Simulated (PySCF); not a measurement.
CLiN, SMILES [N]([C])[Li] (connectivity only; charge and spin as stated), neutral, multiplicity 1. Atoms are numbered in the order given.

```xyz
3

Li     0.0000     0.0000     1.8816
C      0.0000     0.0000    -1.0709
N      0.0000     0.0000     0.1116
```

Geometry optimised at PBE-D3(BJ)/def2-TZVPD.

Computed with HF/def2-TZVPD in PySCF.

Mulliken values depend strongly on the basis, most of all with diffuse functions as here. ESP charges are fitted to the potential on shells at 1.4 to 2.0 van der Waals radii. Atomic charges (e):

```json
[
 {"atom": "Li1", "IAO": "0.87", "ESP fit": "0.81", "meta-Löwdin": "(withheld)", "Mulliken": "0.92"},
 {"atom": "C2", "IAO": "-0.15", "ESP fit": "-0.29", "meta-Löwdin": "(withheld)", "Mulliken": "-0.35"},
 {"atom": "N3", "IAO": "-0.73", "ESP fit": "-0.52", "meta-Löwdin": "(withheld)", "Mulliken": "-0.58"}
]
```

Problem. What belongs in the gaps? (An estimate is asked for; the answer gives what the named calculation found.)

Solution. 
- Li1, meta-Löwdin: 0.84
- C2, meta-Löwdin: -0.17
- N3, meta-Löwdin: -0.67
